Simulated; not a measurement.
A set of 12 reactions (ligand exchange), with CCSD(T)/CBS values in kJ/mol:

```csv
reaction,ΔE
`C#CO[CH2][AlH][CH3]` + `BO` → `B[O][AlH][CH3]` + `C#COC`,-127.0
`[NH2][Mg][OH]` + H–F → `[OH][Mg][F]` + NH₃,-121.2
`C[Se][Ga]([F])[F]` + H–F → `[F][Ga]([F])[F]` + `C[SeH]`,47.8
`O[SiH2]C[SiH](O)F` + `C[SiH](O)O` → `C[Si@H](O)O[Si@@H](O)F` + `C[SiH2]O`,-113.9
`C[SiH]([GeH3])C#N` + CH₃OH → `CO[SiH](C)[GeH3]` + `C#N`,-45.4
`BC(B)=C` + `BO` → `BOB` + `BC=C`,-94.5
`O/C(=C\F)[SiH2]F` + `O[SiH2]F` → `F[SiH2]O[SiH2]F` + `O/C=C\F`,-124.9
`CS[SiH2]O` + `OBF` → `O[SiH2]OBF` + CH₃SH,-37.2
`N[SiH](O)S[SiH3]` + `CCO` → `CCO[SiH3]` + `N[SiH](O)S`,-24.2
`[SiH3]OC[SiH2]S` + `OCS` → `[SiH3]OCS` + `OC[SiH2]S`,0.0
`CO[SiH2][CH](F)[InH2]` + `CNC` → `C[N](C)[InH2]` + `CO[SiH2]CF`,-16.6
`[OH][GeH2][GeH3]` + HI → `[OH][GeH2][I]` + GeH₄,-65.8
```

Program: an electronic-structure code. Geometries: PBE0-D4/def2-TZVP. ΔE: electronic, gas phase. CCSD(T)/CBS is the MP2 limit (def2-TZVPP, def2-QZVPP) plus CCSD(T) − MP2 in def2-TZVPP, frozen cores. This one scheme is used for every species. Double bonds are as drawn, so ΔE can hold a change between cis and trans. DFT in def2-TZVPP. B3LYP here is the variant with VWN-RPA as its local correlation; programs differ in this. Elements past krypton have def2 core potentials. For Ga, Ge, I, In, Mg, Se outer-core shells are correlated without core-valence functions, which leaves a few kJ/mol of doubt a bond. Scalar relativity is left out up to krypton. Each species was taken in one conformer, which may not be the lowest. Close contacts that the SMILES don't draw, and that count in the energies: In···O 2.47 Å in `CO[SiH2][CH](F)[InH2]`.

Task: Give the mean, mean absolute and largest difference (level minus CCSD(T)/CBS, kJ/mol) for: r2SCAN-D4, PBE0-D4, B3LYP-D4, ωB97X-V, ωB97M-V, B2PLYP, PBE0, B3LYP, MP2/def2-TZVPP, CCSD(T)/def2-TZVPP, HF/def2-QZVPP, MP2/def2-QZVPP, SCS-MP2/def2-QZVPP, MP2/CBS(def2). (An estimate is asked.)

Result: The calculation gave: 
| level | mean | mean absolute | largest |
| --- | --- | --- | --- |
| r2SCAN-D4 | 0.3 | 3.1 | -8.5 |
| PBE0-D4 | 5.3 | 5.5 | 11.1 |
| B3LYP-D4 | -2.8 | 2.9 | -10.2 |
| ωB97X-V | -1.4 | 2.7 | -15.6 |
| ωB97M-V | -0.1 | 2.4 | -10.2 |
| B2PLYP | -5.3 | 5.5 | -15.0 |
| PBE0 | 3.7 | 5.0 | 9.9 |
| B3LYP | -5.8 | 6.6 | -19.7 |
| MP2/def2-TZVPP | -1.3 | 2.4 | -9.6 |
| CCSD(T)/def2-TZVPP | -1.1 | 2.6 | -12.8 |
| HF/def2-QZVPP | -18.9 | 18.9 | -43.7 |
| MP2/def2-QZVPP | -1.3 | 1.9 | -6.9 |
| SCS-MP2/def2-QZVPP | -5.0 | 5.0 | -13.0 |
| MP2/CBS(def2) | -0.2 | 2.1 | -8.4 |

The largest T1 diagnostic in the set is 0.017, for `C[N](C)[InH2]` (customary mark 0.02).

CCSD(T)/CBS is a level of theory with its own doubt, and the functionals carry their triple-zeta basis error, so these figures describe this set and don't rank the functionals.

Wall times of runs on species here (2 to 15 atoms): PBE0-D4/def2-TZVPP single point (46 runs), 0.15 to 10 s each on 2 to 8 threads, plus one NVIDIA H100 GPU for 3 of the runs; wB97X-V/def2-TZVPP single point (46 runs), 0.4 to 15 s each on 2 to 8 threads, plus one NVIDIA H100 GPU for 3 of the runs; PBE0-D4/def2-TZVP relaxation (46 runs), 0.76 s to 1.8 min each on 2 to 8 threads, plus one NVIDIA H100 GPU for 3 of the runs; PBE0-D4/def2-TZVP vibrational analysis (40 runs), 1.2 s to 5.5 min each on 2 to 8 threads, plus one NVIDIA H100 GPU for one of the runs. They ran on various AMD EPYC, Arm Neoverse and Intel Xeon processors (where recorded). Some hosts and some GPUs were shared, and the program was a development build.
